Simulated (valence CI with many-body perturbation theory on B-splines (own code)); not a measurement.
The numbers below are computed, except where a source is named.
## Fr45+: what each term of the Hamiltonian does

Method: configuration interaction combined with many-body perturbation theory (CI+MBPT): six valence electrons over a frozen Dirac-Fock core [Kr], radial functions for each j: 7 s, 7 p, 8 d, 6 f, 4 g, 1 h, with the one-electron correlation potential Σ1 (screened to all orders), the two-electron term Σ2, the three-electron term Σ3, Breit, model QED; selected single and double excitations, second order for the rest, scaled by the run's own slope (own B-spline code, finite nucleus).

The last digits are not significant, and no measured levels were compared; by estimate large intervals hold to a few tenths of a per cent, small ones and those within an open d or f shell to about a per cent. Among the levels kept, up to 690 cm⁻¹ of a level comes from second order outside the variational space, and about a tenth of that is noise between levels of different J, which matters for small intervals. The list stops below the first excitations out of the core. Only levels of the ground parity were solved; by the run's estimate the other parity begins above the list, which can be wrong where configurations are misplaced.

Each rung adds one term. CI alone is the Dirac-Coulomb CI over the frozen core; QED comes last and gives the full result, which names the levels. Energies are above (4d3/2^4 4d5/2^2) J=4 on the same rung, in cm⁻¹.

Levels are named by their leading jj configuration (3d3/2^4 stands for four electrons in 3d with j = 3/2), which in mixed levels can hold well under half, so a name can repeat and another be missing. Letters in brackets count levels of one name in rising energy.

```
                    Level  CI alone     Σ1     Σ2     Σ3   Breit    QED    Full
    (4d3/2^4 4d5/2^2) J=2     29075     +3    +90  -1348    +953     +2   28774
    (4d3/2^4 4d5/2^2) J=0     99263    +33  +2768  -2476   +1730    +31  101348
(4d3/2^3 4d5/2^3) J=3 [a]    308318  +1192  +2778   +269   -5274   +845  308128
(4d3/2^3 4d5/2^3) J=4 [a]    315566  +1178  +1612    +17   -5752   +829  313450
(4d3/2^3 4d5/2^3) J=1 [a]    326223  +1189  +3715   -557   -4526   +846  326890
    (4d3/2^3 4d5/2^3) J=5    353012  +1202   -616  -1006   -7068   +834  346357
    (4d3/2^3 4d5/2^3) J=6    357800  +1216  -1513  -1084   -8121   +836  349133
(4d3/2^3 4d5/2^3) J=2 [a]    375671  +1192  +1158  -2713   -5339   +835  370804
(4d3/2^3 4d5/2^3) J=3 [b]    382755  +1206   +518  -1835   -5912   +839  377572
    (4d3/2^3 4d5/2^3) J=0    414686  +1189  -1023  -2947   -5178   +824  407552
(4d3/2^3 4d5/2^3) J=1 [b]    433366  +1218   +109  -3128   -4304   +847  428108
(4d3/2^3 4d5/2^3) J=4 [b]    439273  +1232     +4  -3238   -6184   +850  431937
(4d3/2^3 4d5/2^3) J=2 [b]    438416  +1240   +823  -2973   -5256   +862  433111
(4d3/2^3 4d5/2^3) J=3 [c]    444498  +1210   -668  -3515   -5292   +835  437069
(4d3/2^2 4d5/2^4) J=2 [a]    640939  +2360  +6307  -1063  -10536  +1678  639685
(4d3/2^2 4d5/2^4) J=0 [a]    650404  +2346  +7120   -683   -9993  +1667  650861
(4d3/2^2 4d5/2^4) J=4 [a]    670986  +2373  +4114  -1673  -11921  +1673  665554
(4d3/2^2 4d5/2^4) J=3 [a]    679606  +2360  +3719  -1717  -11157  +1665  674476
    (4d3/2^2 4d5/2^4) J=5    692023  +2399  +2190  -1723  -12952  +1679  683617
```

The middle columns are the shifts that each term adds.

Problem. How does the ionisation energy move along the ladder, and which term matters most?

Solution. CI alone 2379.5, + Σ1 2382.2, + Σ2 2386.6, + Σ3 2386.6, + Breit 2385.5, + QED 2385.6 eV. The largest step is Σ2, 4.4 eV. NIST lists 2384 ± 4 eV (theoretical).

The calculation behind this needed 19 min of wall time on one thread of Intel Xeon at 2.3 GHz. The host was shared, so the time is rough.
